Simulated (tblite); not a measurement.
Compound: C₆H₁₁OP.
Cartesian coordinates in Å at the GFN2-xTB level; atoms count from 1:
```
atom  x, y, z in Å
C1     2.5434   -0.7412    0.0740
C2     1.1466   -0.2402    0.2209
C3     0.2177   -0.7586    1.0186
P4    -1.3445    0.1464    0.9057
C5    -2.4033   -0.7835   -0.2714
O6    -2.0432    0.5038    2.1463
C7    -0.5580    1.5229   -0.0386
C8     0.7234    0.9350   -0.6262
H9     3.2529    0.0410    0.3430
H10    2.7360   -1.0178   -0.9625
H11    2.7166   -1.6061    0.7086
H12    0.3659   -1.5998    1.6749
H13   -3.2830   -0.1787   -0.4835
H14   -2.7219   -1.6989    0.2240
H15   -1.8778   -1.0226   -1.1905
H16   -1.2171    1.9493   -0.7942
H17   -0.3337    2.3001    0.6959
H18    0.5480    0.5798   -1.6463
H19    1.5223    1.6785   -0.6765
```

All values are computed: GFN2-xTB (tblite) harmonic vibrations without scaling, gas phase. This tight-binding method is rough: wavenumbers can miss measured ones by several per cent, in bad cases by 10 to 20. One conformer, not necessarily the lowest.

Harmonic wavenumbers (cm⁻¹): 86.4, 118.1, 127.5, 158.8, 217.4, 255.3, 276.6, 345.9, 359.0, 432.2, 446.3, 529.3, 665.3, 746.0, 758.2, 776.5, 801.4, 848.7, 860.4, 882.7, 933.6, 1006.6, 1013.7, 1048.8, 1100.2, 1104.1, 1161.6, 1225.4, 1241.7, 1274.0, 1305.8, 1316.7, 1398.2, 1422.2, 1435.3, 1438.2, 1470.0, 1474.3, 1475.6, 1683.6, 2937.5, 2962.1, 2971.4, 2988.4, 3000.4, 3007.7, 3009.3, 3014.4, 3039.6, 3050.8, 3097.1.

A = 3132, B = 1212, C = 1150 MHz; mass 130.055 u (most abundant isotopes); point group C1, symmetry number 1.

Task: What is the zero-point energy?

Result: ½Σν̃ = 34150 cm⁻¹ = 97.64 kcal/mol.

Task: Give the ideal-gas entropy at 350 K and 1 bar in the rigid-rotor, harmonic-oscillator model (classical rotation).

Result: Translation 41.32, rotation 29.17, vibration 29.89: S = 100.4 cal/(mol K).

Task: And Cp and H(350 K) − H(0)?

Result: Cp = 42.44 cal/(mol K), of which vibrations give 34.49 (their classical limit is 51 R = 101.3); H(350 K) − H(0) = 8.64 kcal/mol without the zero-point energy, 5.85 from vibrations.

Task: What must be added to the electronic energy to get the Gibbs energy at 350 K and 1 bar?

Result: ZPE + [H(350 K) − H(0)] − T·S = 97.64 + 8.64 − 35.13 = 71.15 kcal/mol.

Task: Which modes carry the vibrational entropy at 350 K?

Result: 86.4 cm⁻¹: 4.05; 118.1 cm⁻¹: 3.44; 127.5 cm⁻¹: 3.29; 158.8 cm⁻¹: 2.87; 217.4 cm⁻¹: 2.28; 255.3 cm⁻¹: 1.98 cal/(mol K); the other 45 give 11.97 together.

Hindered rotation and anharmonicity are outside this model. Other conformers, if any are populated, would add a mixing term that is left out. The structure is chiral; the term R ln 2 for an equal mix with its mirror image is left out.
